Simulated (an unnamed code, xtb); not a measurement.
C6H4OSe: which of two isomers lies lower

Structure I: `C#Cc1coc([SeH])c1`, a singlet. Structure II: `C#Cc1cc[se]c1O`, a singlet. Both are isolated molecules in the gas phase, relaxed with B3LYP/def2-SVP; the shapes shown needn't be the lowest conformers.

I (Å):

```xyz
12

C    -3.9267   -0.7890   -0.9619
C    -3.0458   -0.0110   -0.6579
C    -2.0032    0.8885   -0.2982
C    -2.0653    2.2639   -0.2622
C    -0.0273    1.7457    0.3601
C    -0.6598    0.5587    0.1139
O    -0.8838    2.7846    0.1225
Se    1.7708    2.1275    0.8279
H    -4.7074   -1.4750   -1.2314
H    -2.8660    2.9669   -0.4772
H     1.4758    2.5440    2.2183
H    -0.2361   -0.4367    0.2175
```

II (Å):

```xyz
12

C    -3.5457   -0.5572   -0.5648
C    -2.6469    0.1988   -0.2449
C    -1.5573    1.0637    0.0604
C    -1.4230    1.8867    1.2423
C    -0.2877    2.6318    1.3111
C    -0.4890    1.1764   -0.8153
O    -0.3204    0.5490   -1.9843
Se    0.8200    2.3743   -0.1951
H    -4.3513   -1.2177   -0.8245
H    -2.1893    1.8990    2.0195
H     0.0153    3.3146    2.1029
H    -1.0932   -0.0235   -2.1354
```

Runs give these differences E(II) − E(I): GFN2-xTB +4.4 kcal/mol; HF/STO-3G +2.5 kcal/mol (at GFN2-xTB geometries); r2SCAN-D4/def2-SVP −7.8 kcal/mol (at GFN2-xTB geometries).

Problem. Estimate which is lower in electronic energy at CCSD(T)/def2-SVP + ΔMP2/def2-TZVPP, and by roughly how much.

Solution. The CCSD(T)/def2-SVP + ΔMP2/def2-TZVPP calculation puts structure II lower, by 9.6 kcal/mol.

Level by level:

```
                             level        geometry  E(II) − E(I) (kcal/mol)  departure from the last row (kcal/mol)  job, with rough time for the two
                          GFN2-xTB        GFN2-xTB                      +4.4                                   +14.0                      optimisation
                         HF/STO-3G        GFN2-xTB                      +2.5                                   +12.1               single point, 1.6 s
                r2SCAN-D4/def2-SVP        GFN2-xTB                      −7.8                                    +1.9               single point, 6.3 s
                    B3LYP/def2-SVP  B3LYP/def2-SVP                      −4.4                                    +5.2                optimisation, 87 s
                       HF/def2-SVP  B3LYP/def2-SVP                      −2.7                                    +6.9           part of the CCSD(T) run
                      MP2/def2-SVP  B3LYP/def2-SVP                      −5.9                                    +3.8           part of the CCSD(T) run
                  CCSD(T)/def2-SVP  B3LYP/def2-SVP                      −4.2                                    +5.5                      single point
CCSD(T)/def2-SVP + ΔMP2/def2-TZVPP  B3LYP/def2-SVP                      −9.6                                                     single point, 3.5 min
```

As drawn, II has 2 C∷Se, 1 C–O, 1 O–H in place of 2 C∷O, 1 C–Se, 1 Se–H (∷ is an aromatic bond).

GFN2-xTB, HF/STO-3G put the two in the other order. The largest departure from CCSD(T)/def2-SVP + ΔMP2/def2-TZVPP is that of GFN2-xTB, 14.0 kcal/mol. The last row adds to CCSD(T) the change of the MP2 difference between the two basis sets, here −5.5 kcal/mol, a large step that makes the value less sure.

With thermal terms from frequencies at re-optimised GFN2-xTB minima (ideal gas, soft modes damped towards free rotors, one conformer each, 298.15 K, 1 atm): the zero-point term adds +1.4 kcal/mol; ΔH is −8.4 and ΔG −7.9 kcal/mol.

The correlated steps freeze 16 core orbitals; the filled d shell of Se is correlated, in a basis made for valence electrons. Run with the unnamed code, xtb 6.7.1; the last row on 2 threads of Intel(R) Xeon(R) Processor @ 2.70GHz on a shared host.
